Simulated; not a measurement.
The gradient vanishes at this geometry of C4H9Si, reached from a start meant as C4H9Si.

```xyz
14

C      2.5035    -0.8271    -0.3779
C     -0.4258     0.2157     0.0809
Si     1.3480     0.4305    -0.0103
C     -1.3359     1.3603     0.4040
C     -1.0822    -1.1087    -0.1598
H      2.2199    -1.8603    -0.5836
H      3.5745    -0.6221    -0.4165
H      1.8400     1.8124     0.2563
H     -2.0682     1.5257    -0.4085
H     -1.9338     1.1474     1.3102
H     -0.7993     2.3050     0.5700
H     -1.6683    -1.4239     0.7236
H     -0.3689    -1.9105    -0.3929
H     -1.8037    -1.0445    -0.9956
```
Charge 0, spin multiplicity 2.

Task: A frequency calculation with PBE/def2-TZVP, unrestricted as run follows. What does it show?

Result: Minimum. Vibrational wavenumbers (cm⁻¹): 114, 148, 158, 184, 302, 304, 328, 363, 552, 593, 653, 659, 828, 858, 924, 937, 947, 989, 1188, 1208, 1335, 1339, 1353, 1406, 1417, 1424, 1445, 2190, 2913, 2920, 2951, 2956, 3033, 3043, 3083, 3172. Another start of this set ends 24.0 kcal/mol lower at this level (the intended structure, SMILES C=C[Si](C)C; C1). At this point <S²> = 0.77.
